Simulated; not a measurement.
Values are calculated unless marked as measured or tabulated.
No+, 101 electrons, occupied as [Rn] 5f14 7s1 (the NIST ground configuration). Level of theory: non-relativistic Kohn-Sham, LDA (Slater exchange, Perdew-Wang correlation), spin-unpolarised, spherical densities, point nucleus; relativity is left out, which matters for an element this heavy (a radial shooting solver on a logarithmic mesh with Libxc functionals).

Radial electron density D(r) = 4 pi r^2 rho(r):

r (bohr)   D(r) (e/bohr)
0.0008021          5.270
0.001105           9.397
0.001521           16.37
0.002112           27.97
0.002908           45.12
0.004005           68.51
0.005559           96.57
0.007656           121.0
0.01063            132.8
0.01464            128.6
0.02016            124.9
0.02798            148.0
0.03853            185.8
0.05349            187.6
0.07366            168.3
0.1014             188.3
0.1408             173.2
0.1939             134.8
0.2671             148.2
0.3707             86.41
0.5105             53.15
0.7087             53.08
0.976              27.83
1.344              14.08
1.866              6.173
2.57               1.631
3.539             0.4793
4.912             0.2082
6.765            0.04235
9.391           0.002151

D(r) has 5 maxima, at r = 0.0112, 0.0456, 0.113, 0.259, 0.619 bohr, and minima at 0.0186, 0.0743, 0.194, 0.491 bohr, inside which lie 1.88, 11.41, 31.46, 62.04 electrons.

Run time: the run behind this took 0.22 s of wall time on one thread (processor not recorded).
